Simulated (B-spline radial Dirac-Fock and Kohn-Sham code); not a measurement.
# Core and valence levels of Rn¹³⁺

System: radon as Rn¹³⁺, configuration [Xe] 4f14 5d5; nuclear rms radius 5.6915 fm (A = 222).

The computed values come from a radial B-spline solver: multi-electron Dirac-Fock with separately optimised hole states, Breit and Lamb-shift corrections added in first order. The model has no electron correlation. Energies are counted from the vacuum level.

All terms are in eV, carry their sign (relaxation lowers the binding energy) and add up to the binding energy; ⟨r⟩ is the mean radius of the orbital in the initial state.

| subshell | −ε (Koopmans) | relaxation | Gaunt | retardation | self-energy | vacuum polarisation | binding energy | ⟨r⟩ (bohr) |
| --- | --- | --- | --- | --- | --- | --- | --- | --- |
| K (1s) | 99318.6 | -91.82 | -420.09 | 40.01 | -261.12 | 59.33 | 98644.9 | 0.015 |
| L1 (2s) | 18436.9 | -52.46 | -49.24 | 3.71 | -40.84 | 8.84 | 18306.9 | 0.062 |
| L2 (2p1/2) | 17717.0 | -57.77 | -83.67 | 8.40 | -2.33 | 0.78 | 17582.4 | 0.051 |
| L3 (2p3/2) | 14962.3 | -52.91 | -54.76 | 12.53 | -3.57 | -0.28 | 14863.3 | 0.060 |
| M1 (3s) | 4774.7 | -26.94 | -9.44 | 0.68 | -9.56 | 2.04 | 4731.5 | 0.162 |
| M2 (3p1/2) | 4450.2 | -28.32 | -16.24 | 1.38 | -0.77 | 0.20 | 4406.4 | 0.153 |
| M3 (3p3/2) | 3819.5 | -25.68 | -10.22 | 2.47 | -0.93 | -0.08 | 3785.1 | 0.170 |
| M4 (3d3/2) | 3298.5 | -29.05 | -7.25 | 0.69 | 0.64 | -0.09 | 3263.5 | 0.148 |
| M5 (3d5/2) | 3167.6 | -28.14 | -5.03 | 0.75 | 0.30 | -0.09 | 3135.4 | 0.153 |
| N1 (4s) | 1355.8 | -9.07 | -2.11 | 0.16 | -2.47 | 0.53 | 1342.8 | 0.356 |
| N2 (4p1/2) | 1211.7 | -9.13 | -3.68 | 0.31 | -0.16 | 0.05 | 1199.1 | 0.356 |
| N3 (4p3/2) | 1050.8 | -7.78 | -2.11 | 0.58 | -0.20 | -0.03 | 1041.3 | 0.389 |
| N4 (4d3/2) | 817.2 | -7.96 | -1.15 | 0.10 | 0.18 | -0.03 | 808.3 | 0.391 |
| N5 (4d5/2) | 786.9 | -7.54 | -0.64 | 0.12 | 0.10 | -0.03 | 778.9 | 0.401 |
| N6 (4f5/2) | 481.1 | -7.92 | 0.09 | -0.07 | 0.14 | -0.02 | 473.4 | 0.400 |
| N7 (4f7/2) | 473.8 | -7.70 | 0.32 | -0.06 | 0.12 | -0.02 | 466.5 | 0.405 |
| O1 (5s) | 447.3 | -1.41 | -0.48 | 0.03 | -0.59 | 0.13 | 445.0 | 0.756 |
| O2 (5p1/2) | 389.9 | -1.32 | -0.78 | 0.06 | -0.03 | 0.01 | 387.8 | 0.788 |
| O3 (5p3/2) | 353.0 | -1.04 | -0.43 | 0.13 | -0.03 | -0.01 | 351.6 | 0.854 |
| O4,5 (5d) | 266.7 | -0.76 | -0.11 | 0.02 | 0.03 | -0.01 | 265.9 | 0.967 |

For the deepest level, K (1s), the Breit terms make up -0.385 % of the binding energy, QED -0.205 % and orbital relaxation -0.093 %.

Spin-orbit splittings: 2p 2719.1 eV, 3p 621.3 eV, 3d 128.1 eV, 4p 157.8 eV, 4d 29.44 eV, 4f 6.87 eV, 5p 36.20 eV.

Going to the tabulated ground configuration of the next ion removes an electron from O4,5 (5d), computed at 265.9 eV. NIST lists 264 ± 3 eV as the ionisation energy of this species (theoretical), -1.91 eV from the computed value, within the stated uncertainty.
